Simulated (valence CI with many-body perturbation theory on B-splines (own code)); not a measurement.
# Which ion has this spectrum?

A relativistic CI+MBPT calculation for an atom or ion with 42 electrons gives these levels (eV):

```
J  Parity       E     g
4    even    0.00  1.21
2    even    4.76  1.22
0    even   17.00      
3    even   91.97  1.31
4    even   92.30  1.19
1    even   95.00  1.21
5    even   97.44  1.13
6    even   97.82  1.09
2    even  101.57  1.01
3    even  102.68  1.07
0    even  107.17      
1    even  111.03  1.29
4    even  111.46  1.05
3    even  111.99  1.06
```

The energies are calculated, and their last digits are not significant.

(1) Which is it?
A. No60+
B. Lr61+
C. Db63+
D. Es57+

## Answers

(1) A. No60+, ground level (4d3/2^4 4d5/2^2) J=4.

The calculation behind this took 21 min of wall time on one thread of Intel Xeon at 2.3 GHz. The host was shared, so the time is rough.
